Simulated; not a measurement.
The numbers below are computed, except where a source is named.
The einsteinium ion Es2+ inside a hard spherical wall (all orbitals vanish at R), configuration held at [Rn] 5f11 and not refilled when levels cross. Level of theory: scalar-relativistic Kohn-Sham, PBE, spin-polarised, spherical densities, point nucleus; open shells are filled with parallel spins first (spin-orbit coupling, left out, can overturn this in heavy ions) (a radial shooting solver on a logarithmic mesh with Libxc functionals). Eigenvalues in eV for spin up, with the zero of energy where the potential of the charges vanishes at infinity; a dash marks a level that is unbound or too diffuse for the functional's potential to be trusted. A positive occupied level is held by the wall or, in an anion where self-interaction has pushed it up, behind a barrier. The pressure on the wall is -dE/dV.

[
 {"R (bohr)": "free", "E (hartree)": "-33830.3698", "kinetic (hartree)": "41331.811", "e(5d)": "-146.74", "e(6s)": "-73.488", "e(6p)": "-39.557", "e(5f)": "-19.796", "e(7s, empty)": "-15.687", "e(6d, empty)": "-13.267", "pressure (GPa)": "0"},
 {"R (bohr)": "8", "E (hartree)": "-33830.3698", "kinetic (hartree)": "41331.811", "e(5d)": "-146.74", "e(6s)": "-73.487", "e(6p)": "-39.556", "e(5f)": "-19.795", "e(7s, empty)": "-15.666", "e(6d, empty)": "-13.256", "pressure (GPa)": "0.000746"},
 {"R (bohr)": "6", "E (hartree)": "-33830.3691", "kinetic (hartree)": "41331.818", "e(5d)": "-146.70", "e(6s)": "-73.454", "e(6p)": "-39.528", "e(5f)": "-19.758", "e(7s, empty)": "-15.240", "e(6d, empty)": "-13.054", "pressure (GPa)": "0.0942"},
 {"R (bohr)": "5", "E (hartree)": "-33830.3637", "kinetic (hartree)": "41331.869", "e(5d)": "-146.50", "e(6s)": "-73.286", "e(6p)": "-39.381", "e(5f)": "-19.572", "e(7s, empty)": "-13.868", "e(6d, empty)": "-12.423", "pressure (GPa)": "1.31"},
 {"R (bohr)": "4", "E (hartree)": "-33830.3055", "kinetic (hartree)": "41332.346", "e(5d)": "-145.30", "e(6s)": "-72.325", "e(6p)": "-38.477", "e(5f)": "-18.480", "e(7s, empty)": "-8.450", "e(6d, empty)": "-9.911", "pressure (GPa)": "22.7"},
 {"R (bohr)": "3.5", "E (hartree)": "-33830.1515", "kinetic (hartree)": "41333.454", "e(5d)": "-143.28", "e(6s)": "-70.721", "e(6p)": "-36.826", "e(5f)": "-16.618", "e(7s, empty)": "-0.898", "e(6d, empty)": "-6.361", "pressure (GPa)": "103"},
 {"R (bohr)": "3", "E (hartree)": "-33829.6036", "kinetic (hartree)": "41336.907", "e(5d)": "-138.46", "e(6s)": "-66.923", "e(6p)": "-32.510", "e(5f)": "-12.150", "e(7s, empty)": "15.781", "e(6d, empty)": "1.583", "pressure (GPa)": "507"}
]

Run times: 7 timed runs behind this took 0.36 to 0.53 s of wall time each (median 0.42 s), on one thread (processor not recorded).
